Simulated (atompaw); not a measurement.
# Plane-wave convergence, PAW (atompaw) potential for Bk (Z = 97)

atompaw 4.2.0.5 input, output lines left out:

```
Bk 97
GGA-PBESOL scalarrelativistic loggrid 2001 logderivrange -6 5 276
7 7 6 5 0 0
7 0 1
7 1 0
6 2 1
5 3 9
0 0 0
c
c
c
c
c
v
v
c
c
c
c
v
v
c
c
c
v
c
v
3
3.00 2.70 2.10 1.85
n
n
y
1.6
n
y
0.5
n
custom polynom vanderbiltortho sinc
4 0 troulliermartins
1.50
2.25
2.40
3.00
3.00
3.00
1.10
1.10
```

The pseudo-atom Hamiltonian at the reference potential is diagonalised in spherical Bessel functions j_l(qr) that vanish at 20 bohr, with q² up to the cutoff. All-electron valence levels (Ry): 6s -3.9861, 7s -0.2891, 6p -1.7291, 7p -0.0703, 6d -0.0640, 5f -0.2456.

Problem. How do the lowest levels (Ry) of each channel move with the cutoff, and are there ghosts?

Solution.

| cutoff (Ry) | s #1 | s #2 | s #3 | p #1 | p #2 | p #3 | d #1 | d #2 | f #1 | f #2 | Σ f·Δε (mRy) |
| --- | --- | --- | --- | --- | --- | --- | --- | --- | --- | --- | --- |
| 8 | -3.9256 | -0.2872 | -0.0090 | -1.6750 | -0.0700 | 0.0426 | -0.0629 | 0.0465 | 0.0832 | 0.2001 | 3406.8 |
| 15 | -3.9407 | -0.2890 | -0.0092 | -1.7284 | -0.0701 | 0.0426 | -0.0639 | 0.0463 | 0.0831 | 0.1999 | 3053.4 |
| 21 | -3.9731 | -0.2891 | -0.0093 | -1.7289 | -0.0701 | 0.0426 | -0.0640 | 0.0463 | 0.0831 | 0.1997 | 2985.8 |
| 35 | -3.9847 | -0.2891 | -0.0093 | -1.7291 | -0.0701 | 0.0426 | -0.0640 | 0.0463 | 0.0831 | 0.1987 | 2960.7 |
| 50 | -3.9858 | -0.2891 | -0.0093 | -1.7291 | -0.0701 | 0.0426 | -0.0640 | 0.0463 | 0.0820 | 0.1273 | 2949.2 |
| 60 | -3.9860 | -0.2891 | -0.0093 | -1.7291 | -0.0701 | 0.0426 | -0.0640 | 0.0463 | -0.0664 | 0.0835 | 1612.6 |
| 90 | -3.9861 | -0.2891 | -0.0093 | -1.7291 | -0.0701 | 0.0426 | -0.0640 | 0.0463 | -0.2388 | 0.0833 | 61.0 |
| 120 | -3.9861 | -0.2891 | -0.0093 | -1.7291 | -0.0701 | 0.0426 | -0.0640 | 0.0463 | -0.2419 | 0.0833 | 33.8 |
| 180 | -3.9861 | -0.2891 | -0.0093 | -1.7291 | -0.0701 | 0.0426 | -0.0640 | 0.0463 | -0.2453 | 0.0833 | 2.5 |
| 230 | -3.9861 | -0.2891 | -0.0093 | -1.7291 | -0.0701 | 0.0426 | -0.0640 | 0.0463 | -0.2455 | 0.0833 | 1.1 |
| 350 | -3.9861 | -0.2891 | -0.0093 | -1.7291 | -0.0701 | 0.0426 | -0.0640 | 0.0463 | -0.2456 | 0.0833 | 0.1 |
| 400 | -3.9861 | -0.2891 | -0.0093 | -1.7291 | -0.0701 | 0.0426 | -0.0640 | 0.0463 | -0.2456 | 0.0833 | 0.0 |

Result: no extra level below or beside the all-electron valence levels (s, p, d, f tested); 10 mRy is reached at 160 Ry and 1 mRy at 260 Ry.

Time and hardware: the atompaw run behind this took 49 s on one thread (processor not recorded).
